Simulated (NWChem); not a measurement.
System: GaNH$_{6}$O$_{2}$; SMILES of its parts N.[OH][GaH][OH]

Excerpt of the output:

```
             Northwest Computational Chemistry Package (NWChem) 7.3.0
             --------------------------------------------------------

 C1  symmetry detected

                             Geometry "geometry" -> ""
                             -------------------------

 Output coordinates in angstroms (scale by  1.889725989 to convert to a.u.)

  No.       Tag          Charge          X              Y              Z
 ---- ---------------- ---------- -------------- -------------- --------------
    1 Ga                  31.0000     0.19851688    -0.11275433    -0.36103986
    2 H                    1.0000     0.27026953    -0.19447224    -1.92784314
    3 O                    8.0000     1.16145701     1.14274531     0.54106061
    4 H                    1.0000     1.81903604     0.76736487     1.13319828
    5 O                    8.0000    -0.11930020    -1.59801882     0.64243529
    6 H                    1.0000     0.04878386    -2.42887238     0.19006059
    7 N                    7.0000    -1.58413586     0.85219911     0.18625127
    8 H                    1.0000    -2.07492885     0.19658594     0.79581882
    9 H                    1.0000    -2.22679398     1.20102885    -0.52238808
   10 H                    1.0000    -1.23869344     1.63054341     0.75166306

 Effective nuclear repulsion energy (a.u.)     313.1828053947

                                 NWChem DFT Module
                                 -----------------

 Summary of "ao basis" -> "ao basis" (spherical)
 ------------------------------------------------------------------------------
       Tag                 Description            Shells   Functions and Types
 ---------------- ------------------------------  ------  ---------------------
 Ga                         def2-svp                12       32   5s4p3d
 H                          def2-svp                 3        5   2s1p
 O                          def2-svp                 6       14   3s2p1d
 N                          def2-svp                 6       14   3s2p1d

            General Information
            -------------------
          SCF calculation type: DFT
          Wavefunction type:  closed shell.
          No. of atoms     :    10
          No. of electrons :    60
           Alpha electrons :    30
            Beta electrons :    30
          Charge           :     0
          Spin multiplicity:     1
          Use of symmetry is: off; symmetry adaption is: off
          Maximum number of iterations: 150
          AO basis - number of functions:   104
                     number of shells:    48
          Convergence on energy requested:  1.00D-06
          Convergence on density requested:  1.00D-05
          Convergence on gradient requested:  5.00D-04

              XC Information
              --------------
                         B3LYP Method XC Potential
                     Hartree-Fock (Exact) Exchange  0.200
                        Slater Exchange Functional  0.800 local
                    Becke 1988 Exchange Functional  0.720 non-local
              Lee-Yang-Parr Correlation Functional  0.810
                  VWN I RPA Correlation Functional  0.190 local

             Grid Information
             ----------------
          Grid used for XC integration:  medium
          Radial quadrature: Mura-Knowles
          Angular quadrature: Lebedev.
          Tag              B.-S. Rad. Rad. Pts. Rad. Cut. Ang. Pts.
          ---              ---------- --------- --------- ---------
          Ga                  1.30      112           9.0       590
          H                   0.35       45          11.0       434
          O                   0.60       49          10.0       434
          N                   0.65       49          10.0       434
          Grid pruning is: on
          Number of quadrature shells:   529
          Spatial weights used:  Erf1

      Superposition of Atomic Density Guess
      -------------------------------------

 Sum of atomic energies:       -2129.59802443

      Non-variational initial energy
      ------------------------------

 Total energy =   -2130.741840
 1-e energy   =   -3590.971133
 2-e energy   =    1147.046487
 HOMO         =      -0.383173
 LUMO         =       0.022943

     ---------------------------------------------
      Total Density - Mulliken Population Analysis
     ---------------------------------------------

    Atom       Charge   Shell Charges
 -----------   ------   -------------------------------------------------------
    1 Ga  31    29.93   2.00  2.00  2.00  0.81  0.14  6.00  5.98  0.59  0.28  8.11  1.83  0.19
    2 H    1     1.15   0.66  0.48  0.01
    3 O    8     8.95   1.99  1.12  0.67  3.13  2.04  0.00
    4 H    1     0.67   0.53  0.07  0.06
    5 O    8     8.95   1.99  1.11  0.67  3.13  2.04  0.00
    6 H    1     0.66   0.53  0.07  0.06
    7 N    7     7.45   1.99  1.00  0.41  2.47  1.57  0.01
    8 H    1     0.75   0.59  0.12  0.04
    9 H    1     0.74   0.58  0.12  0.04
   10 H    1     0.75   0.59  0.13  0.04

   convergence    iter        energy       DeltaE   RMS-Dens  Diis-err
 ---------------- ----- ----------------- --------- --------- ---------
 d= 0,ls=0.0,diis     1  -2133.2491346027 -2.45D+03  1.96D-02  1.19D+00
 d= 0,ls=0.0,diis     2  -2133.0422530300  2.07D-01  1.24D-02  3.40D+00
 d= 0,ls=0.0,diis     3  -2133.3834547064 -3.41D-01  1.26D-03  3.59D-02
 d= 0,ls=0.0,diis     4  -2133.3857038004 -2.25D-03  4.96D-04  1.09D-02
 d= 0,ls=0.0,diis     5  -2133.3863493882 -6.46D-04  1.14D-04  3.69D-04
  Resetting Diis
 d= 0,ls=0.0,diis     6  -2133.3863728757 -2.35D-05  4.63D-05  6.16D-05
 d= 0,ls=0.0,diis     7  -2133.3863782306 -5.35D-06  2.12D-05  1.90D-06
 d= 0,ls=0.0,diis     8  -2133.3863778589  3.72D-07  1.34D-05  5.90D-06
 d= 0,ls=0.0,diis     9  -2133.3863784236 -5.65D-07  1.25D-06  2.93D-08

         Total DFT energy =    -2133.386378423615
      One electron energy =    -3595.500953549444
           Coulomb energy =     1250.477179470026
    Exchange-Corr. energy =     -101.545409738868
 Nuclear repulsion energy =      313.182805394670

 Numeric. integr. density =       59.999976628742

                       DFT Final Molecular Orbital Analysis
                       ------------------------------------

 Vector   28  Occ=2.000000D+00  E=-2.807033D-01
              MO Center=  2.2D-01, -7.2D-01,  2.5D-01, r^2= 3.1D+00
   Bfn.  Coefficient  Atom+Function         Bfn.  Coefficient  Atom+Function
  ----- ------------  ---------------      ----- ------------  ---------------
    62      0.427081   5 O  pz               65      0.311063   5 O  pz
    41      0.186527   3 O  px               33      0.180794   2 H  s
    43     -0.177712   3 O  pz               34      0.164313   2 H  s
    60     -0.152862   5 O  px               46     -0.141759   3 O  pz
    61     -0.139109   5 O  py               44      0.137014   3 O  px

 Vector   29  Occ=2.000000D+00  E=-2.583010D-01
              MO Center=  1.7D-01, -8.7D-01,  5.6D-01, r^2= 2.6D+00
   Bfn.  Coefficient  Atom+Function         Bfn.  Coefficient  Atom+Function
  ----- ------------  ---------------      ----- ------------  ---------------
    60      0.507540   5 O  px               63      0.388284   5 O  px
    42      0.282059   3 O  py               45      0.212719   3 O  py
    62      0.171302   5 O  pz               65      0.131043   5 O  pz
    41      0.112632   3 O  px               15      0.091670   1 Ga px
    78      0.091124   7 N  s                44      0.083585   3 O  px

 Vector   30  Occ=2.000000D+00  E=-2.516184D-01
              MO Center=  8.1D-01,  6.5D-01,  1.6D-01, r^2= 2.6D+00
   Bfn.  Coefficient  Atom+Function         Bfn.  Coefficient  Atom+Function
  ----- ------------  ---------------      ----- ------------  ---------------
    43      0.409029   3 O  pz               41     -0.339997   3 O  px
    46      0.305280   3 O  pz               34      0.270491   2 H  s
    44     -0.260992   3 O  px               33      0.191638   2 H  s
    62      0.174160   5 O  pz               78     -0.132196   7 N  s
    65      0.124639   5 O  pz               17      0.122947   1 Ga pz

 Vector   31  Occ=0.000000D+00  E= 1.652328D-02
              MO Center= -1.7D+00,  8.1D-01,  8.6D-02, r^2= 5.0D+00
   Bfn.  Coefficient  Atom+Function         Bfn.  Coefficient  Atom+Function
  ----- ------------  ---------------      ----- ------------  ---------------
    78      1.332093   7 N  s                96     -0.811947   9 H  s
    91     -0.575574   8 H  s               101     -0.488804  10 H  s
     5     -0.420666   1 Ga s                34      0.281893   2 H  s
    77      0.249628   7 N  s                40      0.222658   3 O  s
    59      0.217229   5 O  s                53     -0.184594   4 H  s

 Vector   32  Occ=0.000000D+00  E= 3.742170D-02
              MO Center=  8.0D-01, -7.0D-01, -3.0D-01, r^2= 4.9D+00
   Bfn.  Coefficient  Atom+Function         Bfn.  Coefficient  Atom+Function
  ----- ------------  ---------------      ----- ------------  ---------------
    15      0.589260   1 Ga px                5      0.563587   1 Ga s
    16     -0.441702   1 Ga py               59     -0.435235   5 O  s
    34     -0.377220   2 H  s                78      0.302963   7 N  s
    96     -0.289703   9 H  s                72      0.270290   6 H  s
    40     -0.238099   3 O  s                45      0.177586   3 O  py

 Vector   33  Occ=0.000000D+00  E= 6.963302D-02
              MO Center=  3.5D-01, -4.3D-01, -3.8D-01, r^2= 6.1D+00
   Bfn.  Coefficient  Atom+Function         Bfn.  Coefficient  Atom+Function
  ----- ------------  ---------------      ----- ------------  ---------------
    16      0.808917   1 Ga py               40     -0.599341   3 O  s
    15      0.570195   1 Ga px               59      0.473358   5 O  s
    72     -0.308394   6 H  s                53      0.287082   4 H  s
    65     -0.169295   5 O  pz               62     -0.151662   5 O  pz
    17      0.133465   1 Ga pz               91      0.129658   8 H  s

     ---------------------------------------------
      Total Density - Mulliken Population Analysis
     ---------------------------------------------

    Atom       Charge   Shell Charges
 -----------   ------   -------------------------------------------------------
    1 Ga  31    30.50   2.00  2.00  1.99  0.90  0.05  6.00  5.98  0.89  0.47  8.05  1.84  0.32
    2 H    1     1.17   0.71  0.46  0.01
    3 O    8     8.48   1.99  1.07  0.68  2.86  1.88  0.01
    4 H    1     0.83   0.69  0.07  0.07
    5 O    8     8.47   1.99  1.07  0.68  2.86  1.87  0.01
    6 H    1     0.83   0.69  0.07  0.07
    7 N    7     7.17   1.99  1.00  0.37  2.47  1.32  0.01
    8 H    1     0.85   0.70  0.10  0.04
    9 H    1     0.85   0.71  0.10  0.04
   10 H    1     0.85   0.69  0.11  0.05

     -------------------------------------------
      Total Density - Lowdin Population Analysis
     -------------------------------------------

    Atom       Charge   Shell Charges
 -----------   ------   -------------------------------------------------------
    1 Ga  31    30.93   2.00  2.00  1.93  0.61  0.27  5.99  5.84  1.07  0.61  7.80  2.04  0.77
    2 H    1     1.12   0.61  0.49  0.02
    3 O    8     8.25   1.97  0.88  0.61  2.70  2.07  0.01
    4 H    1     0.93   0.56  0.18  0.19
    5 O    8     8.24   1.97  0.88  0.61  2.70  2.07  0.01
    6 H    1     0.93   0.56  0.18  0.19
    7 N    7     6.91   1.97  0.69  0.40  2.22  1.60  0.03
    8 H    1     0.90   0.58  0.20  0.12
    9 H    1     0.91   0.59  0.20  0.12
   10 H    1     0.90   0.58  0.20  0.12

     Multipole analysis of the density
     ---------------------------------

     L   x y z        total         alpha         beta         nuclear
     -   - - -        -----         -----         ----         -------
     0   0 0 0     -0.000000    -30.000000    -30.000000     60.000000

     1   1 0 0     -1.337752     -0.668876     -0.668876      0.000000
     1   0 1 0      0.219036      0.109518      0.109518     -0.000000
     1   0 0 1      0.048957      0.024478      0.024478     -0.000000

     2   2 0 0    -19.654233    -88.169879    -88.169879    156.685525
     2   1 1 0     -5.021462      0.842522      0.842522     -6.706506
     2   1 0 1      0.754687     -0.082422     -0.082422      0.919532
     2   0 2 0    -25.277564    -96.594412    -96.594412    167.911260
     2   0 1 1      1.783819     -0.257830     -0.257830      2.299480
     2   0 0 2    -27.758260    -43.225212    -43.225212     58.692164
```

Level: B3LYP/def2-SVP. Geometry: optimised at PBE0/def2-SVP.

Write an input that gives this output.

This is not unique; one that fits is the input that was run:
```
start job
memory heap 200 mb stack 900 mb global 1100 mb
geometry units angstroms noautoz
  Ga     0.262717     0.048848    -0.426573
  H      0.432868     0.028337    -1.987767
  O      0.490949     1.597347     0.504759
  H      1.220978     1.563732     1.129159
  O      0.628201    -1.425633     0.576576
  H      1.182949    -2.077713     0.140389
  N     -1.786249     0.067955     0.031561
  H     -1.942167    -0.747804     0.625283
  H     -2.485631     0.086375    -0.708295
  H     -1.867447     0.910941     0.603944
end
basis spherical
  Ga library def2-svp
  H library def2-svp
  O library def2-svp
  N library def2-svp
end
dft
  xc b3lyp
  iterations 150
  mulliken
end
task dft energy
```
